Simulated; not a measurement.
Coupled-cluster diagnostics for Ag(IH)(OH) (C₃H₅AgN₂O).

Geometry of the singlet (r2SCAN-D4/def2-SVP):

Cartesian coordinates in Å:
```
Ag 0.846 1.597 -1.331
C 0.062 0.195 -0.114
C -1.156 -0.840 1.521
C -0.424 -1.801 0.889
N -0.840 0.351 0.893
N 0.299 -1.144 -0.091
O 1.543 3.055 -2.461
H -1.224 1.258 1.134
H -1.858 -0.908 2.347
H -0.361 -2.874 1.054
H 0.943 -1.585 -0.738
H 2.170 2.696 -3.103
```

In the def2 sets Ag takes a core potential; there is no spin–orbit coupling. Correlated methods freeze 6 core orbitals; core or outer-core shells of Ag are correlated, in sets that lack core-valence functions. No other spin state of charge 0 was run.

Question: Estimate the CCSD(T) correlation energy, the shares of MP2 and (T), T1 and the reference's ⟨S²⟩ for: charge 0, singlet, own geometry in def2-SVP; and the rough time on 4 threads of Arm Neoverse V2 on a shared host.

Answer: 
| state | basis | correlation (eV) | MP2 share (%) | (T) share (%) | T1 | ⟨S²⟩ (pure) | wall time | remarks |
| --- | --- | --- | --- | --- | --- | --- | --- | --- |
| charge 0, singlet, own geometry | def2-SVP | -36.547 | 95.8 | 3.6 | 0.019 | 0.00 (0.00) | 47 s | test for broken spin undecided |
Customary marks for T1 are 0.02 (closed shells), 0.045 (open shells) and about 0.05 (3d metals). T1 stays under 0.02 throughout.
